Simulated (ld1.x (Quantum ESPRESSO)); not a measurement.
# LDA (PZ) ultrasoft dataset for Pt, scalar-relativistic all-electron reference.

```json
{
  "Element": "platinum (Pt)",
  "Generator": "ld1.x (Quantum ESPRESSO) 7.5",
  "Type": "ultrasoft",
  "Functional": "LDA (PZ)",
  "Relativity": "scalar-relativistic",
  "Frozen core": "[Xe]",
  "Valence charge": "24",
  "Reference configuration": "4f13.5 5d9.5 6s1 6p0",
  "Partial waves": "6s (bound): rcut 2.15, rcutus 2.50 bohr; 6s channel at 1.35 Ry: rcut 2.15, rcutus 2.50 bohr; 6p (bound, empty): rcut 2.45, rcutus 3.05 bohr; 6p channel at 1.75 Ry: rcut 2.45, rcutus 3.05 bohr; 5d (bound): rcut 1.80, rcutus 2.00 bohr; 5d channel at 1.2 Ry: rcut 1.80, rcutus 2.00 bohr; 4f (bound): rcut 0.55, rcutus 0.75 bohr; 4f channel at -2.8 Ry: rcut 0.55, rcutus 0.75 bohr",
  "Local potential": "all-electron potential smoothed inside 0.95 bohr (lloc = -1)",
  "Core correction": "Bessel-smoothed model core, default radius (core density twice the valence density)",
  "Augmentation charge": "PSQ, radius 0.60 bohr"
}
```

All-electron outer shells of the reference configuration (LDA (PZ), scalar-relativistic, ld1.x):

```json
{"shell": "5s", "level (eV)": "-104.11", "outermost node (bohr)": "0.49", "outermost maximum (bohr)": "0.87"}
{"shell": "4f", "level (eV)": "-75.87", "outermost node (bohr)": "–", "outermost maximum (bohr)": "0.38"}
{"shell": "5p", "level (eV)": "-57.61", "outermost node (bohr)": "0.52", "outermost maximum (bohr)": "0.97"}
{"shell": "5d", "level (eV)": "-6.79", "outermost node (bohr)": "0.57", "outermost maximum (bohr)": "1.24"}
{"shell": "6s", "level (eV)": "-5.96", "outermost node (bohr)": "1.13", "outermost maximum (bohr)": "2.35"}
{"shell": "6p", "level (eV)": "-0.92", "outermost node (bohr)": "1.35", "outermost maximum (bohr)": "3.55"}
```

(1) Does the potential have ghost states?

(2) Is the overlap operator S = 1 + Σ q|β⟩⟨β| positive definite (Bessel basis up to 400 Ry)?

(3) Tests: 4f14 5d9 6s1 6p0; 4f14 5d9 6s0 6p0; 4f14 5d8 6s0 6p0; 4f14 5d8 6s1 6p0; 4f13 5d10 6s1 6p0; 4f14 5d9 6s0.5 6p0; 4f14 5d10 6s0 6p0. Which has the largest error in its energy relative to the reference configuration, and how large is it?

## Answers

(1) Ghost state, extra bound levels that the all-electron valence spectrum of the same l lacks: p at -1369.4 eV (s not tested). A true bound ghost makes a file unfit for plane-wave use.

(2) No: its lowest eigenvalue is -0.426, in the s channel, so the generalised eigenproblem breaks down once the basis is large enough.

(3) 4f14 5d10 6s0 6p0, with -241 meV (all-electron minus pseudo) on -33.27 eV.

Its overlap operator is not positive definite in a basis up to 400 Ry (lowest eigenvalue s -0.43), so the file is unfit for use: the generalised eigenproblem breaks down once the basis is large enough, and its test numbers describe a broken file.

Time and hardware: the run behind this took 2.9 s on one thread (processor not recorded).
